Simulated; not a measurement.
All-electron atom: No17+ in [Hg] 5f5 (the NIST ground configuration). All-electron calculation, non-relativistic Kohn-Sham, TPSS, spin-polarised, spherical densities, point nucleus; open shells are filled with parallel spins first (spin-orbit coupling, left out, can overturn this in heavy ions); meta-GGA in the generalised Kohn-Sham scheme; relativity is left out, which matters for an element this heavy. Program: a radial shooting solver on a logarithmic mesh with Libxc functionals.

Unscreened Slater integrals over Kohn-Sham orbitals (eV). They are taken over the spin-up orbitals.

integral    value
F0(6s,6s)  21.009
F0(6s,5f)  24.142
G3(6s,5f)  3.9368
F0(6s,5d)  24.782
G2(6s,5d)  2.7952
F0(6s,5p)  25.060
G1(6s,5p)  2.2359
F0(5f,5f)  31.751
F2(5f,5f)  16.572
F4(5f,5f)  11.210
F6(5f,5f)  8.3979
F0(5f,5d)  33.511
F2(5f,5d)  17.454
F4(5f,5d)  11.830
G1(5f,5d)  21.693
G3(5f,5d)  13.825
G5(5f,5d)  10.037
F0(5f,5p)  34.319
F2(5f,5p)  17.746
G2(5f,5p)  16.655
G4(5f,5p)  11.578
F0(5d,5d)  35.673
F2(5d,5d)  19.027
F4(5d,5d)  13.109
F0(5d,5p)  36.669
F2(5d,5p)  19.630
G1(5d,5p)  24.940
G3(5d,5p)  15.922
F0(5p,5p)  37.780
F2(5p,5p)  20.462

Derived for the open shells (J is the average intra-shell exchange parameter used in DFT+U). 5f: F4/F2 = 0.676, F6/F2 = 0.507, J = (286 F2 + 195 F4 + 250 F6)/6435 = 1.402 eV.

The run behind this took 0.31 s of wall time on one thread (processor not recorded).
